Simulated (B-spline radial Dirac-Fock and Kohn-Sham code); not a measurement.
# Electron momentum distribution of Ds⁹⁷⁺: Compton profiles

System: Ds⁹⁷⁺, configuration [Ne] 3s2 3p1 (predicted ground configuration).

These are calculated numbers from a radial atomic solver; the model is the impulse approximation on Dirac-Fock densities. pz is in atomic units of momentum; subshell profiles are per electron, for a selection of subshells; open shells are spread over both j values by their weights.

```csv
pz,J total,J 2s1/2,J 2p3/2,J 3s1/2,J 3p3/2
0,0.2230,0.0196,0.0121,0.0403,0.0270
0.8,0.2225,0.0196,0.0121,0.0401,0.0270
1,0.2222,0.0196,0.0121,0.0399,0.0270
1.2,0.2219,0.0195,0.0121,0.0398,0.0270
1.4,0.2215,0.0195,0.0121,0.0396,0.0270
1.6,0.2211,0.0195,0.0121,0.0394,0.0270
1.8,0.2206,0.0195,0.0121,0.0392,0.0270
2,0.2201,0.0195,0.0121,0.0390,0.0270
2.5,0.2185,0.0194,0.0121,0.0383,0.0270
3,0.2166,0.0193,0.0121,0.0374,0.0270
4,0.2119,0.0191,0.0121,0.0353,0.0268
5,0.2062,0.0188,0.0121,0.0329,0.0266
7,0.1923,0.0181,0.0121,0.0271,0.0257
10,0.1685,0.0166,0.0120,0.0182,0.0228
15,0.1323,0.0136,0.0116,0.00765,0.0148
20,0.1072,0.0104,0.0108,0.00393,0.00723
30,0.07565,0.00500,0.00819,0.00335,0.00175
40,0.05099,0.00203,0.00536,0.00202,0.00152
60,0.02222,0.000507,0.00184,0.000283,0.000806
100,0.006873,0.000406,0.000209,0.000105,9.52e-05
```

J(0) = 0.2230. The 3s1/2 subshell gives the largest part, 36 %.

Mean momentum ⟨p⟩ by subshell (a.u.): 1s1/2 167, 2s1/2 59.7, 2p1/2 75.8, 2p3/2 52.0, 3s1/2 30.3, 3p1/2 35.7, 3p3/2 28.8.
